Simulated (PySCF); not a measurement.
Species: C7H10O2Si.
InChI=1S/C7H10O2Si/c1-8-10-9-7-5-3-2-4-6-7/h2-6H,10H2,1H3

A linear-response calculation (PySCF, def2-SVPD basis, gas phase, vertical, core orbitals frozen in the response) gave these numbers; the functional is withheld.

Orbital energies (eV): HOMO-3 -10.49, HOMO-2 -9.97, HOMO-1 -8.65, HOMO -7.89, LUMO 0.70, LUMO+1 1.04, LUMO+2 1.18.

| state | E (eV) | f | main configurations (H = HOMO, L = LUMO) |
| --- | --- | --- | --- |
| S1 | 5.23 | 0.022 | H→L (75%), H-1→L+1 (23%) |
| S2 | 5.97 | 0.076 | H→L+1 (72%), H-1→L (26%) |
| S3 | 6.58 | 0.0009 | H→L+3 (66%), H→L+4 (17%), H→L+2 (10%) |
| S4 | 6.65 | 0.0075 | H→L+2 (43%), H→L+3 (23%), H→L+4 (12%) |
| S5 | 6.92 | 0.789 | H-1→L (69%), H→L+1 (24%) |
| S6 | 6.99 | 0.344 | H-1→L+1 (59%), H→L (18%), H→L+4 (11%) |

Triplets (Tamm–Dancoff): T1 4.03 eV, H→L+1 (59%), H-1→L (33%); T2 4.39 eV, H→L (93%); T3 4.73 eV, H-1→L (62%), H→L+1 (35%); T4 5.44 eV, H-1→L+1 (95%).

Vertical ionisation energy by ΔSCF with the same functional: 8.52 eV. Mean static polarisability: 113.2 au.

Problem. Name the functional.
A. B3LYP
B. CAM-B3LYP
C. PBE
D. HF

Solution. B. CAM-B3LYP is range-separated, 19% exact exchange at short range and 65% at long range (ω = 0.33 bohr⁻¹). In this run −ε(HOMO) = 7.89 eV differs from the ΔSCF value by -0.63 eV, and S1 differs from the orbital gap of 8.58 eV by -3.35 eV. The ratio −ε(HOMO)/IP is 0.93. Small neutral molecules mostly give 0.85 to 0.93 with CAM-B3LYP, 0.5 to 0.7 with PBE, 0.67 to 0.83 with B3LYP; with Hartree–Fock the ratio is 1 or more (Koopmans' value less the relaxation energy is the ΔSCF value).

Computed, not measured: PySCF 2.14.0, density-fitted response routines, TDDFT CAM-B3LYP/def2-SVPD, vertical, gas phase, core orbitals frozen in the response. One conformer (not necessarily the lowest) at the PBE0-D3(BJ)/def2-SVP geometry, without solvent, vibrations or thermal averaging.

Hardware: one thread, Intel Xeon 6975P-C (x86_64), no GPU, shared host with 192 logical CPUs at a one-minute load of 56. Cost: 4.4 min of wall time, 1.6 GiB resident at most.

The values belong to the conformer `[CH3:1][O:2][SiH2:3][O:4][c:5]1[cH:6][cH:7][cH:8][cH:9][cH:10]1`: C1–O2–Si3–O4 -59°, O2–Si3–O4–C5 172°, Si3–O4–C5–C6 -167°.
